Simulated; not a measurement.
Ir, 77 electrons, occupied as [Kr] 4d10 4f14 5s2 5p4 5d7 6s2 6d2 (not the ground configuration). All-electron calculation, Dirac Kohn-Sham, PBE, spin-unpolarised, spherical densities, finite nucleus; open shells fill j = l - 1/2 first; Fermi nuclear charge, rms radius 5.4032 fm. Program: a radial shooting solver on a logarithmic mesh with Libxc functionals.

Radial electron density D(r) = 4 pi r^2 rho(r):

r (bohr),D(r) (e/bohr)
0.001497,17.05
0.001771,21.59
0.002078,26.84
0.002458,33.42
0.002908,41.17
0.00344,50.09
0.004037,59.54
0.004776,70.19
0.005649,81.08
0.006683,91.49
0.007842,100.1
0.009277,106.8
0.01097,110.3
0.01298,110.1
0.01523,107.1
0.01802,102.2
0.02132,98.36
0.02522,98.49
0.02983,104.8
0.03501,116.2
0.04141,130.4
0.04899,140.6
0.05795,141.1
0.068,131.9
0.08044,118.3
0.09516,111.2
0.1126,116.5
0.1321,127.7
0.1563,131.0
0.1848,115.8
0.2187,89.74
0.2566,72.59
0.3035,72.83
0.3591,81.92
0.4248,81.86
0.4985,67.84
0.5897,47.11
0.6975,30.95
0.8251,22.27
0.9761,17.71
1.145,14.09
1.355,10.27
1.603,6.991
1.896,4.572
2.225,2.937
2.632,1.724
3.114,0.9437
3.683,0.5352
4.322,0.3882
5.113,0.3555
6.048,0.3367
7.155,0.2818
8.396,0.1973
9.932,0.1074
11.75,0.04610
13.9,0.01540
16.31,0.004105
19.29,0.0007277

D(r) has 4 maxima, at r = 0.0119, 0.0539, 0.149, 0.392 bohr, and minima at 0.0231, 0.0967, 0.278 bohr, inside which lie 2.02, 11.13, 30.05 electrons.

The run behind this took 0.25 s (wall time) on one thread (processor not recorded).
